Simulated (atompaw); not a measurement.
## Pseudopotential generation for thorium: PAW (atompaw), PBEsol, scalar-relativistic.

| Property | Result |
| --- | --- |
| Element | Th |
| Generator | atompaw 4.2.0.5 |
| Type | PAW |
| Functional | PBEsol |
| Relativity | scalar-relativistic |
| Frozen core | [Rn] |
| Valence charge | 4 |
| Reference configuration | 5f0 6d2 7s2 7p0 |
| Partial waves | 7s (bound): rc 3.00 bohr; 7s channel at 1.45 Ry: rc 2.60 bohr; 7p (bound, empty): rc 3.00 bohr; 7p channel at 0.85 Ry: rc 3.00 bohr; 6d (bound): rc 3.00 bohr; 6d channel at 2.4 Ry: rc 3.00 bohr; 5f (bound, empty): rc 1.50 bohr; 5f channel at 0.65 Ry: rc 3.00 bohr |
| Local potential | troulliermartins scheme with l = 4 at 1 Ry, radius 2.90 bohr |
| Core correction | smooth core density matched at 1.65 bohr |
| Augmentation charge | gaussian compensation charge, radius 2.20 bohr; PAW radius 3.00 bohr; waves and projectors: custom rrkj gramschmidtortho |

All-electron outer shells of the reference configuration (PBEsol, scalar-relativistic, ld1.x):

| shell | level (eV) | outermost node (bohr) | outermost maximum (bohr) |
| --- | --- | --- | --- |
| 6s | -45.96 | 0.81 | 1.40 |
| 6p | -23.35 | 0.93 | 1.67 |
| 7s | -4.45 | 1.82 | 3.53 |
| 5f | -3.84 | 0.46 | 1.15 |
| 6d | -3.10 | 1.13 | 2.43 |
| 7p | -1.23 | 2.27 | 4.83 |

(1) Does this generation succeed?

Answers

(1) No. atompaw 4.2.0.5 stopped with "atompaw: The overlap operator has at least one negative eigenvalue!": the overlap operator built from these waves and projectors is not positive definite.

Time and hardware: the atompaw run behind this lasted 16 s of wall time on one thread (processor not recorded).
